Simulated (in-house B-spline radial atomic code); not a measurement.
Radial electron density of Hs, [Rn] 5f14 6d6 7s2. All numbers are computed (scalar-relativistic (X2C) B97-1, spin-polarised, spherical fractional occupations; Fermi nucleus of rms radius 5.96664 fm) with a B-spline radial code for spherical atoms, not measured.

Caution: exact exchange at fractional occupations of open shells leaves self-interaction of up to several eV.

One-electron X2C: radii and densities carry no picture-change correction, so inner-shell <1/r> comes out high (for 1s by about 2 % at Z = 33, 5 % at 54, 10 % at 75, 30 % at 118) and <r> low.

Columns: r (bohr), 4πr²n(r) (electrons per bohr), bar.

```
0.000185    19.24 ####
0.000234    24.92 #####
0.000295    31.67 ######
0.000372     39.8 ########
0.000469    49.49 ##########
0.000592    61.02 ############
0.000746    74.37 ###############
0.000941    89.71 ##################
 0.00119      107 #####################
  0.0015    125.5 #########################
 0.00189    144.3 ############################
 0.00238    162.1 ################################
 0.00301    177.4 ###################################
 0.00379    187.1 #####################################
 0.00479    189.5 #####################################
 0.00604      183 ####################################
 0.00762    169.1 #################################
 0.00961    152.5 ##############################
  0.0121    141.9 ############################
  0.0153    146.6 #############################
  0.0193    170.3 #################################
  0.0243    203.3 ########################################
  0.0307    224.1 ############################################
  0.0387    214.1 ##########################################
  0.0488    184.8 ####################################
  0.0616    175.5 ##################################
  0.0777    203.1 ########################################
  0.0981    220.9 ###########################################
   0.124    185.4 ####################################
   0.156      148 #############################
   0.197    161.4 ################################
   0.248    164.4 ################################
   0.313      111 ######################
   0.395    69.06 ##############
   0.498    67.46 #############
   0.629    60.83 ############
   0.793    41.46 ########
       1    26.19 #####
    1.26    16.34 ###
    1.59    9.414 ##
    2.01    5.272 #
    2.53    2.976 #
     3.2    1.458 
    4.03   0.5623 
    5.09   0.1528 
    6.42  0.02747 
     8.1 0.003122 
    10.2 0.0002381
```

On this grid the curve has 4 maxima, near 0.00479, 0.0307, 0.0981, 0.248 bohr.

The 6d up radial function P(r) = rR(r), positive near the nucleus:

| r (bohr) | P |
| --- | --- |
| 0.00479 | 0.001272 |
| 0.00762 | 0.003962 |
| 0.0121 | 0.01183 |
| 0.0193 | 0.03309 |
| 0.0307 | 0.0801 |
| 0.0488 | 0.1514 |
| 0.0777 | 0.1745 |
| 0.124 | 0.003992 |
| 0.197 | -0.2365 |
| 0.313 | -0.02483 |
| 0.498 | 0.3628 |
| 0.793 | -0.04521 |
| 1.26 | -0.6857 |
| 2.01 | -0.71 |
| 3.2 | -0.358 |
| 5.09 | -0.09658 |
| 8.1 | -0.0107 |

The run behind this took 0.9 s (wall time) on one thread (processor not recorded).
